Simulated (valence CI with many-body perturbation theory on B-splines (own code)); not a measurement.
# Energy levels of Ts LIII

Method: valence CI with perturbative core correlation (CI+MBPT): five valence electrons over a frozen Dirac-Fock core [Kr] 4d10 4f14, radial functions for each j: 9 s, 9 p, 8 d, 6 f, 3 g, 1 h, with the one-electron correlation potential Σ1 (screened to all orders), the two-electron term Σ2, the three-electron term Σ3, Breit, model QED; selected single and double excitations, second order for the rest (own B-spline code, finite nucleus).

No measured spectrum was set against this ion. As an estimate, large intervals hold to a few tenths of a per cent, small ones and those within an open d or f shell to about a per cent. The list stops below the first excitations out of the core. The start configuration was taken from a lighter ion of the sequence.

Levels 1 to 6 of 6, with energies above the lowest level, (5s^2 5p1/2^2 5p3/2) J=3/2. "Leading %" is the weight of the configuration and term that name the level; weights of strongly mixed levels are sums over their largest components and can fall short. In the jj column 3d3/2^4 stands for four electrons in 3d with j = 3/2. Lifetimes count E1, E2, E3, M1 and M2 decay at the calculated energies, and are blank where another channel may lead or the interval is too uncertain; long ones can be off by a factor of two.

| No. | Configuration | Term | J | E (cm⁻¹) | Leading % | g | Leading jj | Lifetime |
| --- | --- | --- | --- | --- | --- | --- | --- | --- |
| 1 | 5s2.5p3 | 2P° | 3/2 | 0 | 49 | 1.335 | 5s^2 5p1/2^2 5p3/2 (100 %) |  |
| 2 | 5s2.5p2.5d | 2D | 3/2 | 1507300 | 43 | 0.790 | 5s^2 5p1/2^2 5d3/2 (100 %) | 14.0 ps |
| 3 | 5s2.5p2.5d | 2D | 5/2 | 2031500 | 36 | 1.197 | 5s^2 5p1/2^2 5d5/2 (100 %) | 889 fs |
| 4 | 5s2.5p3 | 4S° | 3/2 | 2898800 | 55 | 1.462 | 5s^2 5p1/2 5p3/2^2 (100 %) | 2.41 ns |
| 5 | 5s2.5p3 | 2D° | 5/2 | 2934400 | 100 | 1.194 | 5s^2 5p1/2 5p3/2^2 (100 %) | 3.55 ns |
| 6 | 5s2.5p3 | 2P° | 1/2 | 2988700 | 100 | 0.656 | 5s^2 5p1/2 5p3/2^2 (100 %) | 2.61 ns |

The ionisation energy to 5s2.5p2 3P_0 of the next ion comes out as 2349.2 eV. All 6 levels together are meant to be complete up to 3341200 cm⁻¹.

Timing: the calculation behind this took 1.8 min of wall time on one thread of Arm Neoverse V1. The host was shared, so the time is rough.
